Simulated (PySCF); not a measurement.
## NMR parameters of Zr(C5H4Me)(NH2)3

Zr(C5H4Me)(NH2)3, C6H13N3Zr, point group C1.

Geometry:
```json
{"atom": "Zr1", "x (Å)": "-0.146", "y (Å)": "0.394", "z (Å)": "-0.894"}
{"atom": "C2", "x (Å)": "0.280", "y (Å)": "-0.720", "z (Å)": "1.369"}
{"atom": "C3", "x (Å)": "0.806", "y (Å)": "-2.118", "z (Å)": "1.429"}
{"atom": "C4", "x (Å)": "1.046", "y (Å)": "0.471", "z (Å)": "1.350"}
{"atom": "C5", "x (Å)": "0.159", "y (Å)": "1.580", "z (Å)": "1.333"}
{"atom": "C6", "x (Å)": "-1.161", "y (Å)": "1.079", "z (Å)": "1.350"}
{"atom": "C7", "x (Å)": "-1.089", "y (Å)": "-0.334", "z (Å)": "1.353"}
{"atom": "H8", "x (Å)": "0.182", "y (Å)": "-2.805", "z (Å)": "0.839"}
{"atom": "H9", "x (Å)": "0.823", "y (Å)": "-2.486", "z (Å)": "2.468"}
{"atom": "H10", "x (Å)": "1.832", "y (Å)": "-2.178", "z (Å)": "1.039"}
{"atom": "H11", "x (Å)": "2.135", "y (Å)": "0.525", "z (Å)": "1.353"}
{"atom": "H12", "x (Å)": "0.450", "y (Å)": "2.631", "z (Å)": "1.310"}
{"atom": "H13", "x (Å)": "-2.075", "y (Å)": "1.672", "z (Å)": "1.331"}
{"atom": "H14", "x (Å)": "-1.939", "y (Å)": "-1.017", "z (Å)": "1.358"}
{"atom": "N15", "x (Å)": "1.704", "y (Å)": "0.483", "z (Å)": "-1.776"}
{"atom": "H16", "x (Å)": "2.589", "y (Å)": "0.077", "z (Å)": "-1.482"}
{"atom": "H17", "x (Å)": "1.889", "y (Å)": "1.104", "z (Å)": "-2.561"}
{"atom": "N18", "x (Å)": "-1.203", "y (Å)": "1.935", "z (Å)": "-1.736"}
{"atom": "H19", "x (Å)": "-1.817", "y (Å)": "1.786", "z (Å)": "-2.535"}
{"atom": "H20", "x (Å)": "-1.348", "y (Å)": "2.883", "z (Å)": "-1.400"}
{"atom": "N21", "x (Å)": "-0.974", "y (Å)": "-1.309", "z (Å)": "-1.684"}
{"atom": "H22", "x (Å)": "-0.546", "y (Å)": "-1.776", "z (Å)": "-2.481"}
{"atom": "H23", "x (Å)": "-1.741", "y (Å)": "-1.888", "z (Å)": "-1.353"}
```

GIAO calculations in PySCF 2.14 on the PBE0-D3(BJ)/def2-SVP structure: isolated species, scalar relativity only through the core potential, equivalent atoms averaged; basis pcSseg-1 (def2-TZVP on Zr).

(1) Give the isotropic shieldings (ppm) with PBE0, wB97X-D.

(2) And the chemical shifts, against references computed in the same way?

(3) Which part of the shielding of N15/N18/N21 depends on the functional?

Answers

(1) 
```tsv
atoms	environment	PBE0	wB97X-D
N15/N18/N21	nitrogen bonded to Zr, 2 H	130.6	136.0
C2	carbon bonded to 3 C, Zr	56.3	55.5
C4/C7	carbon bonded to 2 C, Zr, H	70.7	70.2
C5/C6	carbon bonded to 2 C, Zr, H	70.9	70.1
C3	carbon bonded to C, 3 H	166.9	167.2
H12/H13	hydrogen on a carbon bonded to 2 C, Zr	25.11	25.22
H11/H14	hydrogen on a carbon bonded to 2 C, Zr	25.37	25.46
H16/H17/H19/H20/H22/H23	hydrogen on a nitrogen bonded to Zr	27.75	27.96
H8/H9/H10	hydrogen on a carbon bonded to C	28.97	29.13
HOMO–LUMO gap (eV)	–	6.55	10.06
```

(2) 
```
                  atoms  nucleus, reference   PBE0  wB97X-D
            N15/N18/N21            ¹⁵N, NH3  135.1    128.0
                     C2            ¹³C, TMS  128.2    129.1
                  C4/C7            ¹³C, TMS  113.7    114.4
                  C5/C6            ¹³C, TMS  113.6    114.4
                     C3            ¹³C, TMS   17.6     17.3
                H12/H13             ¹H, TMS   6.16     6.16
                H11/H14             ¹H, TMS   5.89     5.92
H16/H17/H19/H20/H22/H23             ¹H, TMS   3.51     3.42
              H8/H9/H10             ¹H, TMS   2.30     2.25
```

(3) Diamagnetic: PBE0 319, wB97X-D 320 ppm; paramagnetic: PBE0 -188, wB97X-D -184 ppm. The diamagnetic part, set mainly by inner electrons, hardly moves; the paramagnetic part goes with low-lying magnetically allowed excitations and carries the spread.

Zr is described by an effective core potential, so it has no shielding of its own here; spin–orbit effects on the atoms bonded to it, which can be large, are absent, and the values of these neighbours are rough. Experimental scales use liquid or dissolved standards, which lie at an offset from isolated NH3 (liquid NH3: subtract about 20 ppm).

Wall time of the runs with 23 atoms in the input: wB97X-D/pcSseg-1 Zr:def2-TZVP NMR shielding, 4.4 min; PBE0/pcSseg-1 Zr:def2-TZVP NMR shielding, 4.4 min. They ran on one thread of Intel Xeon at 2.5 GHz. Each time covers all that its run computed. The hosts were shared with other jobs.
